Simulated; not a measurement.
The numbers below are computed, except where a source is named.
Task: Ionisation of Pu, [Rn] 5f6 7s2, to Pu+, [Rn] 5f6 7s1, under several functionals. Scalar-relativistic Kohn-Sham, spin-polarised, spherical densities, finite nucleus; open shells are filled with parallel spins first (spin-orbit coupling, left out, can overturn this in heavy ions); a radial shooting solver on a logarithmic mesh with Libxc functionals. The NIST Atomic Spectra Database gives 6.026 eV (measured). Rank these functionals by the error of their Delta-SCF ionisation energy: exchange-only PBE; BLYP; B86b exchange with PBE correlation; BP86; LDA (Slater exchange, Perdew-Zunger correlation).

Result: From best to worst: BP86 5.960 eV (-0.066); LDA (Slater exchange, Perdew-Zunger correlation) 6.100 eV (+0.074); BLYP 5.883 eV (-0.142); B86b exchange with PBE correlation 5.784 eV (-0.241); exchange-only PBE 5.151 eV (-0.875). Open shells are spherical and high-spin; term and fine-structure splittings are not resolved. Spin-orbit splitting is averaged out at the scalar-relativistic level.

Cost: 10 timed runs behind this took 0.31 to 0.34 s of wall time each (median 0.33 s), on one thread (processor not recorded).
